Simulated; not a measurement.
Results of a calculation; reference values are marked as such.
The seaborgium anion Sg- inside a hard spherical wall (all orbitals vanish at R), configuration held at [Rn] 5f14 6d5 7s2 and not refilled when levels cross. Level of theory: scalar-relativistic Kohn-Sham, PBE, spin-polarised, spherical densities, point nucleus; open shells are filled with parallel spins first (spin-orbit coupling, left out, can overturn this in heavy ions) (a radial shooting solver on a logarithmic mesh with Libxc functionals). Eigenvalues in eV for spin up, with the zero of energy where the potential of the charges vanishes at infinity; a dash marks a level that is unbound or too diffuse for the functional's potential to be trusted. A positive occupied level is held by the wall or, in an anion where self-interaction has pushed it up, behind a barrier. The pressure on the wall is -dE/dV.

R (bohr)	E (hartree)	kinetic (hartree)	e(6p)	e(5f)	e(7s)	e(6d)	e(7p, empty)	e(7d, empty)	pressure (GPa)
12	-40534.3456	51909.304	-33.629	-22.358	-1.566	2.023	3.043	5.140	0.0162
8	-40534.3250	51909.405	-32.607	-21.315	-0.825	2.902	4.626	9.889	0.620
7	-40534.2976	51909.543	-31.776	-20.457	-0.201	3.616	5.778	12.764	2.01
5	-40534.0193	51910.776	-27.245	-15.652	3.868	7.702	12.728	26.902	32.2
4	-40533.3374	51913.468	-21.511	-9.284	11.109	13.686	24.593	46.861	179
3.5	-40532.4343	51916.971	-16.643	-3.693	19.250	19.521	37.472	66.225	493
1.5	-40436.8462	52261.450	172.08	151.04	458.31	270.33	577.19	693.39	299000

Time and hardware: 7 timed runs behind this took 0.38 to 0.59 s of wall time each (median 0.43 s), on one thread (processor not recorded).
